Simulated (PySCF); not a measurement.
Al2(mu-OH)2(H)4 (Al2H6O2), SMILES [OH][AlH2].[OH][AlH2] (of the two monomers; the molecule is their bridged dimer), neutral, multiplicity 1.

The structure is a stationary point at TPSSh-D3(BJ)/def2-SVP. The geometry has at least one imaginary mode, so it is a saddle point at that level. The isomer is the one that the SMILES or the coordinates give; other isomers of the formula were not compared.

Computed with TDDFT-M06-2X/def2-SVPD in PySCF.

Vertical excitations.  State labels are in the subgroup D2h.

Computed excitation energies, oscillator strengths and character:
| state | symmetry | energy (eV) | λ (nm) | f | main pairs |
|---|---|---|---|---|---|
| S1 | B1g | 6.04 | 205 | 0.000 | HOMO→LUMO 84 % |
| S2 | Au | 6.30 | 197 | 0.000 | HOMO−1→LUMO 71 %, HOMO→LUMO+3 24 % |
| S3 | B3u | 6.82 | 182 | 0.024 | HOMO→LUMO+1 87 % |
| S4 | B2g | 7.20 | 172 | 0.000 | HOMO−1→LUMO+1 85 % |
| S5 | B3u | 7.61 | 163 | 0.001 | HOMO→LUMO+4 61 %, HOMO−1→LUMO+2 28 % |
| S6 | B2g | 7.61 | 163 | 0.000 | HOMO→LUMO+2 61 %, HOMO−1→LUMO+4 33 % |
| S7 | Au | 7.74 | 160 | 0.000 | HOMO→LUMO+3 69 %, HOMO−1→LUMO 27 % |
| S8 | B3g | 7.79 | 159 | 0.000 | HOMO−2→LUMO 92 % |
| S9 | B1g | 7.89 | 157 | 0.000 | HOMO−1→LUMO+3 70 %, HOMO→LUMO 13 %, HOMO→LUMO+6 13 % |
| S10 | B3u | 8.05 | 154 | 0.546 | HOMO→LUMO+5 82 % |
| T1 | B1g | 5.77 | 215 | 0 | HOMO→LUMO 77 %, HOMO−1→LUMO+3 14 % |
| T2 | Au | 5.99 | 207 | 0 | HOMO−1→LUMO 63 %, HOMO→LUMO+3 26 % |
| T3 | B3u | 6.70 | 185 | 0 | HOMO→LUMO+1 82 % |
| T4 | B2g | 7.08 | 175 | 0 | HOMO−1→LUMO+1 42 %, HOMO−1→LUMO+4 31 %, HOMO→LUMO+8 12 % |
Triplets are in the Tamm–Dancoff approximation, which puts them higher than full response would, so one can lie above its singlet here.
